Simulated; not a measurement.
Input:

Input:
```yaml
crystal:
  periodic: [false, false, false]
  atoms:
    - {symbol: Si, position_ang: [0.02140107, 1.02022011, 0.84664514]}
    - {symbol: H, position_ang: [-0.40794717, 1.93007904, -0.32552620]}
    - {symbol: Si, position_ang: [0.00549076, -0.85528764, -0.60906971]}
    - {symbol: H, position_ang: [0.94334175, -0.85267924, -1.79613590]}
    - {symbol: H, position_ang: [-1.29793525, -1.23844494, -1.27462855]}
    - {symbol: H, position_ang: [0.38605502, -2.14800945, 0.07023460]}
basis:
  gaussian:
    orbitals: def2-TZVPD
hamiltonian:
  xc: {name: BLYP}
total_charge: -1
magnetization: {spin_polarized: true, initial_magnetization: 1}
output: {forces: true}
```

Question: Which total energy does the run end on?

Answer: -581.36809 Eh (BLYP/def2-TZVPD). The basis has 122 functions.
